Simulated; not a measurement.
Consider the redistribution: `Cl[SiH2][O][GeH3]` + `B[SiH](C)CO` → `O[SiH](Cl)[O][GeH3]` + `B[SiH](C)C`.

Calculated with an electronic-structure code (gas phase, PBE0-D4/def2-TZVP geometries, no zero-point term in ΔE). CBS: MP2 limit from def2 TZ/QZ plus the TZ coupled-cluster correction, frozen cores. DFT in def2-TZVPP. For Ge outer-core shells are correlated without core-valence functions, which leaves a few kJ/mol of doubt a bond. Scalar relativity is left out up to krypton. One conformer a species, not always the lowest.

(1) Is it downhill or uphill in electronic energy at CCSD(T)/CBS, and by how much? (Best estimate.)

(2) What do these levels give: PBE, r2SCAN, CCSD/def2-TZVPP, CCSD(T)/def2-TZVPP, HF/def2-QZVPP, MP2/CBS(def2)? (Best estimate.)

Largest T1 diagnostic among the species: 0.011.

Results:

(1) Computed: Downhill: ΔE = -233.2 kJ/mol.

(2) The calculation gave: PBE -216.8, r2SCAN -233.4, CCSD/def2-TZVPP -232.2, CCSD(T)/def2-TZVPP -230.7, HF/def2-QZVPP -237.1, MP2/CBS(def2) -241.9 kJ/mol.

From PBE to PBE0 (25 % exact exchange), in def2-TZVPP and without D4, ΔE moves by −8.0 kJ/mol.

Wall times of runs on species here: PBE0-D4/def2-TZVP vibrational analysis (2 runs), 2.5 to 7.6 min each. They ran on 2 to 4 threads of AMD EPYC 9B14 (where recorded). Some shared hosts; development build.
